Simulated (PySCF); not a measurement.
## UHF on Rn (radon, neutral)

Configuration: [Xe] 4f14 5d10 6s2 6p5 6d1, one real determinant (an excited configuration). All numbers are calculated (PySCF 2.14, scalar relativity through the core potential, in aug-cc-pV5Z-PP with ECP60MDF (8s8p6d4f3g2h, 139 functions)).

```json
{
  "Total energy": "-287.202926 hartree",
  "One-electron energy": "-496.1840 hartree",
  "Hartree (Coulomb) energy": "228.3662 hartree",
  "Exchange energy": "-19.3851 hartree",
  "⟨S²⟩": "2.0057",
  "⟨L²⟩": "7.953",
  "Sum of ⟨r⟩": "38.35 bohr",
  "Sum of ⟨r²⟩": "86.33 bohr²",
  "Traceless quadrupole moment −½Σ⟨3z² − r²⟩ along its main axis": "-1.49 e·bohr²",
  "Time after the integrals": "about 10 core-seconds"
}
```

```json
{"shell": "5s α", "electrons": "1", "mean orbital energy (hartree)": "-8.46533", "spread (hartree)": "0", "rms radius, mean of both spins (bohr)": "0.829"}
{"shell": "5s β", "electrons": "1", "mean orbital energy (hartree)": "-8.45515", "spread (hartree)": "0", "rms radius, mean of both spins (bohr)": "0.829"}
{"shell": "5p α", "electrons": "3", "mean orbital energy (hartree)": "-5.67557", "spread (hartree)": "0.02451", "rms radius, mean of both spins (bohr)": "0.933"}
{"shell": "5p β", "electrons": "3", "mean orbital energy (hartree)": "-5.66682", "spread (hartree)": "0.00231", "rms radius, mean of both spins (bohr)": "0.933"}
{"shell": "5d α", "electrons": "5", "mean orbital energy (hartree)": "-2.22503", "spread (hartree)": "0.03105", "rms radius, mean of both spins (bohr)": "1.15"}
{"shell": "5d β", "electrons": "5", "mean orbital energy (hartree)": "-2.21619", "spread (hartree)": "0.01081", "rms radius, mean of both spins (bohr)": "1.15"}
{"shell": "6s α", "electrons": "1", "mean orbital energy (hartree)": "-1.21126", "spread (hartree)": "0", "rms radius, mean of both spins (bohr)": "2.00"}
{"shell": "6s β", "electrons": "1", "mean orbital energy (hartree)": "-1.12220", "spread (hartree)": "0", "rms radius, mean of both spins (bohr)": "2.00"}
{"shell": "6p α", "electrons": "3", "mean orbital energy (hartree)": "-0.55382", "spread (hartree)": "0.06204", "rms radius, mean of both spins (bohr)": "2.54"}
{"shell": "6p β", "electrons": "2", "mean orbital energy (hartree)": "-0.50768", "spread (hartree)": "0", "rms radius, mean of both spins (bohr)": "2.54"}
{"shell": "6d α", "electrons": "1", "mean orbital energy (hartree)": "-0.05787", "spread (hartree)": "0", "rms radius, mean of both spins (bohr)": "5.12"}
```

⟨L²⟩ = 7.95 against 12 for a pure F term, so this real determinant mixes terms. Energies and moments cover only the electrons outside the core potential. Spin-orbit coupling, absent here, splits the open shell strongly. The outer electron is Rydberg-like, and this basis confines it to a smaller radius and binds it less than a complete one would.
